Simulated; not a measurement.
Born–Oppenheimer molecular dynamics of C$_{3}$H$_{13}$AlSi (18 atoms, charge 0, multiplicity 1). It starts at the highest image of a converged band. Of that band: A structure lower than the last end lies on the path between it and the top, so the climb from that side starts below the end, which may itself be a saddle point or a shallow side well. A vibrational analysis at the climbing image gives one clearly imaginary mode, 862i cm⁻¹: a first-order saddle point.

These are results of an electronic-structure code, RKS LDA/6-31G*, not measurements.

| Quantity | Value |
| --- | --- |
| ensemble | NVE (velocity Verlet) |
| time step | 0.5 fs |
| steps asked | 200 |
| starting velocities drawn for | 100 K |
| seed | 8246 |

First frame:

```xyz
18
Properties=species:S:1:pos:R:3
Al 0.145 0.011 -0.114
H -0.110 -0.313 1.573
C 2.030 -0.278 -0.515
H 2.250 -1.349 -0.673
H 2.341 0.265 -1.427
H 2.665 0.075 0.318
C -1.557 -0.229 -1.058
H -1.679 -1.303 -1.302
H -2.373 0.006 -0.345
C -1.684 0.618 -2.317
H -2.652 0.461 -2.833
H -1.607 1.700 -2.096
H -0.889 0.389 -3.054
Si -0.034 2.510 0.572
H 1.032 3.165 1.407
H 0.143 3.025 -0.839
H -1.372 3.014 1.041
H -0.084 0.802 1.395
```

(1) What does the run give?

(2) What happens to the structure?

(3) How do temperature and energy run in time?

Results:

(1) The run went to its last step.

- steps done: 200
- time covered: 100 fs
- mean temperature over the second half: 191 K
- spread of the potential energy over the second half: 3.1 meV per atom
- mean potential energy of the second half above the start: -10.5 meV per atom

The conserved energy stayed within 0.08 meV per atom of its start (net change 0.03 meV per atom), so the integration is sound. The kinetic energy rose, since the run started high on the potential surface and went downhill. It ends in pieces (C3H11AlSi + H2), so much of that is their flight and rotation, not heat. A run of 0.1 ps of so small a system gives no equilibrium averages. The orbitals stay closed-shell, which can raise the energy where a bond breaks towards radicals; this wasn't checked here.

(2) Between its relaxed ends the band would form Al1–Si14, H2–H18 and break Al1–H2, Si14–H18. These pairs go: Al1–Si14 2.60 → 2.53 Å, H2–H18 1.13 → 0.76 Å, Al1–H2 1.74 → 3.62 Å, Si14–H18 1.90 → 5.48 Å. In the last frame they stand as after the step (other bonds may differ from the relaxed reactants and products). Also parted: Al1–H18 1.72 → 4.22 Å. It ends as C3H11AlSi + H2. Pairs count as bonded within 1.25 times the sum of covalent radii (0.12 Å more for H–H). The details hang on the random start.

(3) 
```tsv
time (fs)	T (K)	potential energy less start (eV)	conserved less start (meV/atom)
0	100	0.000	0.00
8	37	0.132	0.07
16	94	0.012	0.01
24	163	-0.129	0.05
32	248	-0.306	0.03
40	243	-0.294	0.04
48	208	-0.223	0.04
56	234	-0.277	0.02
64	212	-0.230	0.06
72	209	-0.225	0.02
80	177	-0.159	0.06
88	174	-0.152	0.03
96	147	-0.097	0.06
```

Time of the run: 14 min on 2 threads of Intel(R) Xeon(R) Processor @ 2.50GHz (Skylake/Cascade Lake) (shared host), peak memory 0.17 GiB.
